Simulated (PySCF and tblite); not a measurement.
Values are calculated unless marked as measured or tabulated.
C4H4BrCl2F, numbered as in [F:1][C@@H:2]1[CH2:3][C@@H:4]1[C:5]([Cl:6])([Cl:7])[Br:8].

Level: PBE0-D3(BJ)/def2-SVP (IEF-PCM, benzene)//GFN2-xTB, thermal terms from GFN2-xTB, symmetry numbers and mirror pairs counted. Conformers within 2.5 kcal/mol (GFN2-xTB free energy) were kept, 4 at most. Run with PySCF (density fitting) and tblite.

Rotational constants are equilibrium values for the commonest isotopes; dipoles come from the energy level named and are polarised by its solvent model.

Torsions listed: C2–C4–C5–Br8.

| conformer | shape | symmetry | weight % |
| --- | --- | --- | --- |
| 1 | 165° | C1 | 50.7 |
| 2 | -81° | C1 | 40.8 |
| 3 | 47° | C1 | 8.6 |

Sets of constants, in random order:

```csv
set,A (MHz),B (MHz),C (MHz),abs μa (D),abs μb (D),abs μc (D)
P,1173,852,687,1.76,0.47,2.41
Q,1442,710,648,0.73,2.24,1.82
R,1101,910,779,1.40,1.85,1.98
```

(1) Match each set to its conformer.

Results:

(1) P is conformer 2, Q is conformer 1, R is conformer 3.

The run behind this (12 atoms in its input) took 63 s of wall time on one thread of AMD EPYC 9R45. The host was shared, so the time is rough.
